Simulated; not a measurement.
Computed with an electronic-structure code on PBE0-D4/def2-TZVP structures; ΔE is electronic, products minus reactants. CCSD(T)/CBS adds triple-zeta CCSD(T) − MP2 to the extrapolated MP2 energy (def2 sets, frozen cores). This one scheme is used for every species, atoms too. Functionals use def2-TZVPP. HSE06 is defined as in plane-wave codes. No spin–orbit coupling; open shells (•) take unrestricted orbitals. Spin–orbit coupling would lower the free atoms: a little for C, O; clearly for Se. For Se outer-core shells are correlated without core-valence functions, so the limit isn't a true one: a few kJ/mol of doubt a bond, and 10 to 20 or more in all where bonds break to atoms. Scalar relativity is left out up to krypton.

Reaction (atomization): `C1OC[Se]1` → 2 C• + 4 H• + O• + Se•

Q: What is ΔE at CCSD(T)/CBS? (Best estimate.)

A: Computed: +2909.7 kJ/mol.

Q: What do these levels give: LDA (SPW92), PBE-D4, B97M-V, PBE0-D4, BHLYP-D4, ωB97X-V, HSE06, CAM-B3LYP, HF/def2-SVP, CCSD(T)/def2-SVP, SCS-MP2/def2-TZVPP, CCSD/def2-TZVPP? (Best estimate.)

A: the program gave: LDA (SPW92) 3428.6, PBE-D4 3006.6, B97M-V 2896.5, PBE0-D4 2926.2, BHLYP-D4 2774.0, ωB97X-V 2914.6, HSE06 2917.0, CAM-B3LYP 2890.9, HF/def2-SVP 1986.2, CCSD(T)/def2-SVP 2722.6, SCS-MP2/def2-TZVPP 2864.1, CCSD/def2-TZVPP 2767.1 kJ/mol.

Largest T1 diagnostic among the species: 0.010.

From PBE to PBE0 (25 % exact exchange), in def2-TZVPP and without D4, ΔE moves by −77.7 kJ/mol: exact exchange takes away binding that semilocal exchange gives to molecules. At CCSD(T), def2-SVP lies −187.1 kJ/mol from the extrapolated value and def2-TZVPP −83.0 kJ/mol: correlation converges slowly with the basis, and small sets miss more of it in the bonded molecule than in its fragments. Leaving LDA and LC-ωPBE aside and taking each functional with its dispersion term where it has one, the values spread over 232.5 kJ/mol, from BHLYP-D4 to PBE-D4. LDA lies +437.4 kJ/mol from PBE without D4, its usual overbinding.

For atomizations the MP2-based limit and the directly extrapolated one differ by several kJ/mol either way, and by 10 to 25 for some Ge, Se and Sn compounds, so smaller differences from it don't rank the levels.

Wall-clock times of runs on species here (8 atoms): PBE-D4/def2-TZVPP single point, 3.3 s; CCSD(T)/def2-SVP single point, 3.7 s; BHLYP-D4/def2-TZVPP single point, 4.3 s; wB97X-V/def2-TZVPP single point, 10 s; PBE0-D4/def2-TZVP relaxation, 27 s; PBE0-D4/def2-TZVP vibrational analysis, 85 s. They ran on 2 threads of Arm Neoverse V2. The hosts were shared with other jobs. The program was a development build.
